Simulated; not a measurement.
Here is a job for the program.
Input:
```yaml
crystal:
  periodic: [false, false, false]
  atoms:
    - {symbol: N, position_ang: [1.05273716, -0.30345006, -0.23791004]}
    - {symbol: Si, position_ang: [-0.33975647, 0.08304947, 0.27978217]}
    - {symbol: H, position_ang: [1.88775959, -0.09851587, 0.13053974]}
    - {symbol: H, position_ang: [-0.83871557, 0.04125621, 1.53087048]}
    - {symbol: H, position_ang: [-1.33524393, -0.81000535, -0.58540227]}
    - {symbol: H, position_ang: [-0.68156054, 1.66969511, -0.29559466]}
basis:
  gaussian:
    orbitals: 6-31G*
hamiltonian:
  xc: b3lyp
total_charge: -1
relax: {}
```

Question: Give the total energy at the end of the optimisation at the level B3LYP/6-31G*.

Answer: -346.6323 Eh

Question: Estimate the number of basis functions that B3LYP/6-31G* returns for this input.

Answer: 42

Question: Estimate the Mulliken (on the basis functions themselves) charges in atom order that B3LYP/6-31G* returns for this input.

Answer: N1 -0.85, Si2 0.28, H3 0.19, H4 -0.22, H5 -0.17, H6 -0.22

A gas-phase anion may not be bound at this level; its values then depend on the basis.
